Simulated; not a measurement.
Results of a calculation; reference values are marked as such.
Excited configurations of the protactinium ion Pa+: one electron is placed in a higher orbital outside [Rn] 5f2 6d1. The ground configuration is [Rn] 5f2 7s2. Code: a radial shooting solver on a logarithmic mesh with Libxc functionals. Model: scalar-relativistic Kohn-Sham, PBE, spin-unpolarised, spherical densities, point nucleus. Excitation = E - E(ground); binding = E(ion) - E, where the ion is the core of charge +2; n* = 2/sqrt(2 binding) in atomic units, and the quantum defect is n - n*.

outer orbital  excitation (eV)  binding (eV)  eigenvalue (eV)  <r> (bohr)
6f                       9.486         3.545           -2.493       8.639
7s                       1.206        11.825           -9.123       3.831
7p                       5.078         7.954           -5.976       5.032
7d                       8.416         4.615           -3.466       7.821
7f                      10.628         2.403           -1.807       14.76

The Delta-SCF ionisation energy is 13.031 eV (NIST Atomic Spectra Database: 11.9 eV, semi-empirical). Self-interaction in the functional shifts the binding energies and quantum defects, so they are the method's values and not measured ones. Spin polarisation and multiplet splitting are left out, so open shells lie too high by an amount that depends on their filling. Spin-orbit splitting is averaged out at the scalar-relativistic level.

Beside tabulated values, note that spin-unpolarised runs miss the spin-polarisation part of the exchange energy of open shells, and scalar-relativistic runs lack spin-orbit coupling.

Run times: 7 timed runs behind this took 0.34 to 0.4 s of wall time each (median 0.37 s), on one thread (processor not recorded).
